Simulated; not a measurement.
The numbers below are computed, except where a source is named.
Excited configurations of Po2+: one electron is placed in a higher orbital outside [Hg] 6p1. The ground configuration is [Hg] 6p2. Code: a radial shooting solver on a logarithmic mesh with Libxc functionals. Model: scalar-relativistic Kohn-Sham, r2SCAN, spin-polarised, spherical densities, finite nucleus; open shells are filled with parallel spins first (spin-orbit coupling, left out, can overturn this in heavy ions); meta-GGA in the generalised Kohn-Sham scheme; Fermi nuclear charge, rms radius 5.5628 fm. Excitation = E - E(ground); binding = E(ion) - E, where the ion is the core of charge +3; n* = 3/sqrt(2 binding) in atomic units, and the quantum defect is n - n*.

outer orbital  excitation (eV)  binding (eV)     n*  quantum defect  <r> (bohr)
5f                      17.405         8.940  3.701           1.299       4.354
6d                      12.884        13.462  3.016           2.984       3.735
6f                      20.343         6.002  4.517           1.483       8.140
7s                      11.797        14.548  2.901           4.099       4.378
7p                      15.118        11.228  3.302           3.698       5.383
7d                      18.844         7.502  4.040           2.960       7.435
7f                      22.200         4.146  5.435           1.565       12.98

The Delta-SCF ionisation energy is 26.346 eV (NIST Atomic Spectra Database: 27 eV, semi-empirical). Self-interaction in the functional shifts the binding energies and quantum defects, so they are the method's values and not measured ones. Open shells are spherical and high-spin; term and fine-structure splittings are not resolved. Spin-orbit splitting is averaged out at the scalar-relativistic level.

Timing: 9 timed runs behind this needed 0.22 to 0.56 s of wall time each (median 0.28 s), on one thread (processor not recorded).
